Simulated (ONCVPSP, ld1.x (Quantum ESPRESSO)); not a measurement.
## Hardness and transferability of assorted potentials

Generated with ld1.x 7.5 (TM, RRKJ, ultrasoft, PAW), atompaw 4.2 or ONCVPSP 4.0.1. The cutoff is in Ry: for ld1.x and atompaw files where the sum of valence levels is converged to 10 mRy in a Bessel basis, for ONCV files where the hardest occupied wave has 1 mHa per electron of residual kinetic energy. The error is the largest all-electron minus pseudo excitation energy over each file’s own four to seven test configurations (ionisations up to +4, promotions, holes and added fractions of an electron), all of which were solved. The labels leave out finer settings (local radius, basis sizes, second energies), which also bear on the numbers. Spin-polarised tests are not counted. The rows are a selection from randomly drawn settings: files with unsolved tests, undetermined cutoffs or missed reference levels are left out.

A true bound ghost makes a file unfit for plane-wave use even where its test errors are small: the radial tests pick states by their node count and pass the ghost by.

| element | potential | cutoff (Ry) | largest error (meV) | bound ghosts |
| --- | --- | --- | --- | --- |
| Ne | RRKJ, PBE, scalar-relativistic, rc 0.60/1.35 (sp), local smoothed, core correction yes, reference 2s2 2p4 | 200 | +1658 | none |
| S | ONCV, BLYP, scalar-relativistic, rc 1.30/1.40/1.30 (spd), local smoothed, core correction yes, reference 3s2 3p4, qcut 4.3/5.1/7.3, projectors 1/2/3 | 48 | +77 | none |
| Mo | ONCV, LDA (Perdew-Zunger), fully relativistic, rc 2.15/1.55/1.60 (spd), local smoothed, core correction no, reference 4s2 4p6 4d5.5 5s0.5, qcut 4.6/8.6/6.1, projectors 2/1/2 | 46 | +32 | none |
| Mo | ONCV, revPBE, fully relativistic, rc 1.50/1.60/1.65 (spd), local smoothed, core correction yes, reference 4s2 4p6 4d5 5s1, qcut 6.5/8.6/5.9, projectors 2/1/1 | 45 | +25 | none |
| Cd | ONCV, PBE, scalar-relativistic, rc 1.25/1.00/1.60 (spd), local smoothed, core correction yes, reference 4s2 4p6 4d10 5s0.5, qcut 7.5/8.2/7.9, projectors 2/1/1 | 244 | +69 | none |
| In | ONCV, LDA (Perdew-Zunger), fully relativistic, rc 1.70/2.25 (sp), local smoothed, core correction yes, reference 5s2 5p1, qcut 4/3.7, projectors 3/2 | 12 | -337 | s |
| Au | ONCV, LDA (Perdew-Wang 92), fully relativistic, rc 1.65/1.35/1.65 (spd), local smoothed, core correction yes, reference 5s2 5p6 5d9, qcut 7.3/12.5/8.3, projectors 3/3/1 | 97 | -13 | none |
| Ra | ONCV, LDA (Perdew-Zunger), fully relativistic, rc 3.05/2.10/2.55/3.25 (spdf), local smoothed, core correction yes, reference 6s2 6p6 7s1, qcut 5.1/4.6/4.1/3.8, projectors 2/1/1/2 | 25 | +40 | none |

Q: Fill in the row for Sn: TM semilocal, PBE, scalar-relativistic, rc 1.75/2.60/2.80 (spd), local p, core correction no, reference 5s2 5p1.5.

A: cutoff 21 Ry, largest error +165 meV, bound ghosts: none.

Cost: 9 timed runs behind this took 1.5 to 11 s of wall time each (median 6.5 s), on one thread (processor not recorded).
